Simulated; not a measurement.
Born–Oppenheimer molecular dynamics of C3H5NSi (10 atoms, charge 0, multiplicity 1). It starts from a relaxed structure.

Method: RHF/def2-SVP.

* ensemble: NVE (velocity Verlet)
* time step: 2.5 fs
* steps asked: 100
* starting velocities drawn for: 1000 K
* seed: 79202

Frames 5 fs apart, positions in Å, forces in eV/Å.

Velocities at 100.0 fs (Å/ps):

```
Si 11.31 3.71 -1.86
C -2.28 6.05 -18.00
C -13.63 -0.95 12.14
N -17.67 -20.35 -2.16
C 3.04 13.20 11.50
H 28.26 -14.73 -18.01
H 65.03 28.36 8.38
H -1.05 -31.83 -11.67
H -14.05 -16.30 -6.43
H 5.60 -4.23 42.18
```

```xyz
10
Properties=species:S:1:pos:R:3:forces:R:3 time_fs=100.0 energy_less_start_eV=-0.808 T=1830
Si -0.378 -1.128 -0.390 -0.64 -2.24 -1.22
C 0.036 0.601 0.071 1.33 1.58 1.32
C 1.513 1.028 -0.171 0.24 -4.69 1.05
N 2.515 0.448 -0.366 -2.56 3.34 0.39
C -1.005 0.829 0.903 0.57 1.39 0.77
H -1.431 -1.900 0.423 0.66 0.80 -0.27
H 0.748 -2.089 -0.433 0.24 0.42 0.05
H -0.922 -0.901 -1.703 -0.57 -0.54 -1.07
H -1.264 1.259 1.893 1.32 1.02 -0.92
H -1.920 0.404 0.565 -0.59 -1.08 -0.11
10
Properties=species:S:1:pos:R:3:forces:R:3 time_fs=105.0 energy_less_start_eV=-1.170 T=2193
Si -0.322 -1.119 -0.408 1.26 -1.51 -3.83
C 0.026 0.648 0.005 -2.43 1.22 4.11
C 1.455 0.975 -0.106 -0.36 -2.59 -0.28
N 2.403 0.377 -0.371 0.31 2.27 0.42
C -0.980 0.894 0.945 -0.07 -0.67 -0.74
H -1.247 -1.902 0.339 -0.75 -0.26 1.09
H 1.035 -1.868 -0.387 -1.20 0.59 -0.05
H -0.958 -1.122 -1.825 0.58 -0.21 0.85
H -1.200 1.395 1.940 1.46 0.43 -1.73
H -1.913 0.286 0.754 1.20 0.72 0.16
10
Properties=species:S:1:pos:R:3:forces:R:3 time_fs=110.0 energy_less_start_eV=-1.731 T=2692
Si -0.259 -1.124 -0.455 -1.53 -0.66 -1.17
C -0.028 0.718 0.016 -2.03 -2.08 1.71
C 1.380 0.876 -0.042 -2.55 1.44 -0.17
N 2.303 0.341 -0.372 4.60 -0.03 -0.49
C -0.943 0.950 0.963 1.82 1.72 0.03
H -1.177 -1.914 0.457 0.37 0.59 -0.07
H 1.094 -1.540 -0.349 0.68 -1.17 -0.05
H -0.881 -1.392 -1.792 0.33 0.24 0.10
H -0.861 1.689 1.762 -0.18 -0.06 -0.24
H -1.743 0.267 0.962 -1.52 -0.01 0.36
10
Properties=species:S:1:pos:R:3:forces:R:3 time_fs=115.0 energy_less_start_eV=-0.914 T=2024
Si -0.204 -1.135 -0.511 -0.47 -0.91 1.55
C -0.116 0.743 0.053 1.95 -5.62 -3.92
C 1.275 0.797 0.012 5.27 0.02 -3.19
N 2.265 0.314 -0.376 -1.82 3.25 2.10
C -0.893 1.031 0.991 -2.69 4.16 4.95
H -1.049 -1.813 0.577 0.29 0.34 -0.65
H 1.227 -1.450 -0.329 -0.84 -1.17 -0.29
H -0.739 -1.621 -1.759 -0.32 0.24 -0.90
H -0.533 1.991 1.505 -1.64 -1.77 0.41
H -1.752 0.377 1.245 0.26 1.48 -0.06
10
Properties=species:S:1:pos:R:3:forces:R:3 time_fs=120.0 energy_less_start_eV=-1.248 T=2302
Si -0.155 -1.154 -0.558 -1.06 -1.66 -0.43
C -0.179 0.668 0.035 -0.53 -1.43 2.25
C 1.248 0.726 0.012 -3.69 3.53 -0.31
N 2.216 0.332 -0.351 5.88 -0.36 -0.77
C -0.879 1.176 1.085 -0.20 -2.36 -2.90
H -0.878 -1.655 0.579 -1.02 -1.03 0.43
H 1.215 -1.633 -0.372 -0.34 -0.47 -0.30
H -0.652 -1.768 -1.882 0.00 1.06 0.78
H -0.512 2.052 1.441 1.11 2.58 1.96
H -1.782 0.771 1.536 -0.17 0.13 -0.71
10
Properties=species:S:1:pos:R:3:forces:R:3 time_fs=125.0 energy_less_start_eV=-0.853 T=1913
Si -0.117 -1.188 -0.605 -2.32 -2.62 2.47
C -0.248 0.565 0.054 -0.56 3.77 5.21
C 1.183 0.711 -0.007 3.19 0.02 -2.04
N 2.239 0.357 -0.329 -1.72 1.95 1.30
C -0.862 1.313 1.148 1.47 -0.58 -2.50
H -0.897 -1.702 0.615 -0.10 -0.61 -1.05
H 1.131 -1.932 -0.480 0.44 0.40 0.04
H -0.585 -1.687 -1.876 -0.78 0.58 -0.78
H -0.419 2.271 1.633 0.07 -2.17 -1.40
H -1.839 1.191 1.654 0.32 -0.73 -1.26
10
Properties=species:S:1:pos:R:3:forces:R:3 time_fs=130.0 energy_less_start_eV=-1.377 T=2370
Si -0.098 -1.244 -0.633 -2.90 -2.16 1.31
C -0.323 0.529 0.171 2.70 3.15 2.37
C 1.161 0.704 -0.058 0.63 -0.13 0.26
N 2.247 0.409 -0.291 -1.14 1.20 0.23
C -0.821 1.425 1.153 -0.96 -4.22 -3.72
H -0.958 -1.901 0.438 0.07 -0.31 -0.80
H 1.128 -2.132 -0.585 -0.21 1.23 0.00
H -0.671 -1.448 -2.002 0.13 0.58 0.35
H -0.236 2.160 1.603 1.43 1.22 0.33
H -1.857 1.458 1.502 0.26 -0.56 -0.35
10
Properties=species:S:1:pos:R:3:forces:R:3 time_fs=135.0 energy_less_start_eV=-1.152 T=2210
Si -0.104 -1.315 -0.650 -4.41 1.11 -0.50
C -0.344 0.547 0.328 5.54 -3.91 -4.69
C 1.145 0.696 -0.103 -2.63 0.53 2.67
N 2.243 0.480 -0.249 1.64 0.23 -0.86
C -0.780 1.480 1.102 0.55 2.15 1.56
H -1.020 -2.187 0.087 -0.34 -0.31 0.14
H 1.113 -2.072 -0.686 1.00 0.34 0.09
H -0.737 -1.094 -2.068 0.97 -0.13 1.25
H 0.065 2.126 1.517 -2.30 -0.09 -0.57
H -1.836 1.590 1.287 -0.01 0.08 0.91
10
Properties=species:S:1:pos:R:3:forces:R:3 time_fs=140.0 energy_less_start_eV=-1.423 T=2388
Si -0.145 -1.381 -0.669 -2.02 0.32 1.33
C -0.265 0.502 0.406 1.83 -2.01 -2.66
C 1.097 0.696 -0.099 5.07 -0.48 2.07
N 2.254 0.558 -0.220 -4.15 1.13 -0.41
C -0.746 1.553 1.063 0.65 -0.44 -0.12
H -1.123 -2.512 -0.256 0.78 1.01 -0.13
H 1.264 -1.900 -0.762 -0.82 0.30 0.40
H -0.602 -0.757 -1.889 0.00 -0.18 -0.90
H 0.072 2.224 1.381 -1.36 0.52 -0.33
H -1.792 1.730 1.259 0.01 -0.16 0.76
10
Properties=species:S:1:pos:R:3:forces:R:3 time_fs=145.0 energy_less_start_eV=-1.036 T=2030
Si -0.205 -1.441 -0.680 0.11 3.31 -0.34
C -0.151 0.418 0.432 -3.77 3.15 1.28
C 1.125 0.690 -0.052 -2.86 0.07 1.99
N 2.215 0.654 -0.201 6.31 0.58 -1.71
C -0.712 1.611 1.020 0.78 -3.71 -1.14
H -1.077 -2.631 -0.614 -0.13 0.30 0.42
H 1.264 -1.679 -0.747 -0.66 -0.65 0.43
H -0.443 -0.493 -1.845 -0.28 -1.28 -0.03
H -0.100 2.502 1.222 0.22 -0.67 -0.69
H -1.726 1.815 1.394 0.26 -1.11 -0.22
10
Properties=species:S:1:pos:R:3:forces:R:3 time_fs=150.0 energy_less_start_eV=-0.782 T=1816
Si -0.265 -1.474 -0.692 0.26 3.91 -0.19
C -0.108 0.391 0.478 -4.72 2.48 1.14
C 1.135 0.683 0.029 5.57 0.12 -1.01
N 2.252 0.761 -0.206 -0.69 0.42 -0.27
C -0.663 1.595 0.957 -0.48 -1.81 -0.05
H -1.057 -2.683 -0.881 -0.56 -0.06 0.72
H 1.149 -1.608 -0.631 0.88 -1.20 0.37
H -0.358 -0.502 -1.839 -0.59 -0.91 -0.10
H -0.246 2.667 0.892 0.23 -2.42 -0.07
H -1.615 1.657 1.501 0.09 -0.52 -0.53
10
Properties=species:S:1:pos:R:3:forces:R:3 time_fs=155.0 energy_less_start_eV=-0.815 T=1832
Si -0.321 -1.476 -0.703 1.78 0.76 1.79
C -0.144 0.406 0.540 3.67 -4.11 -3.48
C 1.224 0.677 0.097 -0.08 -0.72 -0.61
N 2.295 0.874 -0.219 0.50 0.16 -0.08
C -0.632 1.535 0.893 -4.31 -0.22 2.28
H -1.156 -2.728 -0.971 0.03 0.91 1.06
H 1.154 -1.799 -0.438 -1.29 -0.33 -0.19
H -0.402 -0.696 -1.889 -0.23 0.59 -1.00
H -0.260 2.453 0.571 0.94 1.67 0.49
H -1.516 1.399 1.492 -1.00 1.29 -0.25
```

Of the whole run (250 fs, mean temperature of the second half 2369 K): The conserved energy wandered by up to 14.4 meV per atom (net 10.0 meV per atom), which is poor conservation. The system heated up, since it started high on the potential surface and ran downhill. A step of 2.5 fs is long for free X–H stretches (periods near 10 fs) and can bias their spread and the temperature. A run of 0.25 ps of so small a system gives no equilibrium averages. The orbitals stay closed-shell, which can raise the energy where a bond breaks towards radicals; this wasn't checked here.

Run time: 2.9 min on 1 CPU thread of a shared host.
